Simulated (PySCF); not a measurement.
C2H10Al2O2, singlet, at a GFN2-xTB geometry (such geometries of metal compounds can be far from the true shape).

Here is a job for PySCF.
```python
from pyscf import gto, scf, cc

mol = gto.M(
    atom='''
Al    1.351902   -0.253928   -0.030638
Al   -1.351902    0.253928    0.030638
O     0.225722    1.195368    0.052758
C     0.489290    2.579659    0.209675
H     1.433324    2.713717    0.741415
H     0.558028    3.063339   -0.765964
H    -0.317610    3.042595    0.781097
H     2.086518   -0.407906    1.318008
H     2.032573   -0.365784   -1.411360
O    -0.225722   -1.195368   -0.052758
C    -0.489290   -2.579659   -0.209675
H    -1.433324   -2.713717   -0.741415
H     0.317610   -3.042595   -0.781097
H    -0.558028   -3.063339    0.765964
H    -2.032573    0.365784    1.411360
H    -2.086518    0.407906   -1.318008
''',
    basis='6-31g',
    charge=0,
    spin=0,
    verbose=5,
)

mf = scf.RHF(mol)
mf.kernel()

mycc = cc.CCSD(mf)
mycc.kernel()
print('E(CCSD) = %.10f' % mycc.e_tot)
```

### Question
Predict the nuclear repulsion energy from CCSD/6-31G (PySCF).

### Answer
388.4875 Eh

### Question
What is the computed MP2 correlation energy (CCSD/6-31G)?

### Answer
-0.5040 Eh

### Question
Estimate the number of basis functions that CCSD/6-31G returns for this input.

### Answer
82

### Question
What SCF-reference dipole moment does CCSD/6-31G give?

### Answer
0.00 D

### Question
Roughly what does it cost on one core?

### Answer
about 40 core-seconds (a rough figure).
